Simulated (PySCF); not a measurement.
**How methods differ on the excitation energy of At+**

At+ [Xe] 4f14 5d10 6s2 6p4 (3P) → At+ [Xe] 4f14 5d10 6s1 6p4 6d1 (high-spin determinant), as a difference of total energies. Calculation: PySCF 2.14, in aug-cc-pVTZ-DK3 (9s8p6d3f, 84 functions); scalar relativity by spin-free X2C-1e. Correlated levels: valence: [Xe] 4f14 5d10 frozen. The calculations carry no spin-orbit coupling.

```
           method  excitation energy (cm⁻¹)
              UHF                    180410
              LDA                    190560
              PBE                    186650
             PBE0                    187020
           r2SCAN                    187260
              M06                    185660
          r2SCAN0                    187600
    MP2 (valence)                    181400
SCS-MP2 (valence)                    182220
```

Spin-orbit coupling is strong in these open shells (close to jj coupling). The scalar numbers leave it out and a first-order estimate fails, so it can dominate the gap to the real levels.

The upper state lies above the first ionisation limit, where it may autoionise and the basis confines it.

The promoted electron is Rydberg-like, and one or two diffuse shells describe it only roughly, which tends to raise the upper state.

One determinant can mix LS terms or lose the atom's symmetry, so its energy needn't be that of a pure term.
